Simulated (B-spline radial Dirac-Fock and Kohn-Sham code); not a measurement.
Calculated with a radial atomic solver, using multi-electron Dirac-Fock with separately optimised hole states, Breit and Lamb-shift corrections added in first order. Electron correlation is not included.

**Question.** An atom or ion in its tabulated ground configuration has these computed binding energies (the last is its least bound level). Which is it?

```tsv
level	binding energy (eV)
2s	24429.7
2p3/2	19126.4
3s	6747.7
4s	2218.7
4f7/2	1037.4
5s	918.6
5d	638.8
```

**Answer.** Am²⁴⁺: Z = 95 with 71 electrons, [Xe] 4f14 5d3.

**Question.** An atom or ion in its tabulated ground configuration has these computed binding energies (the last is its least bound level). Which is it?

| level | binding energy (eV) |
| --- | --- |
| 1s | 160063.7 |
| 2s | 36983.2 |
| 2p3/2 | 29227.0 |
| 3s | 14129.1 |
| 3p1/2 | 13737.9 |
| 3p3/2 | 11951.3 |
| 3d | 11274.1 |

**Answer.** Lr⁸¹⁺: Z = 103 with 22 electrons, [Ar] 3d4. The hydrogen-like estimate √(E/Ry) = 108.5 for the K level lies 5.5 above Z (screening lowers it, relativity raises it); the outermost level, at 11274.1 eV, points to the charge.
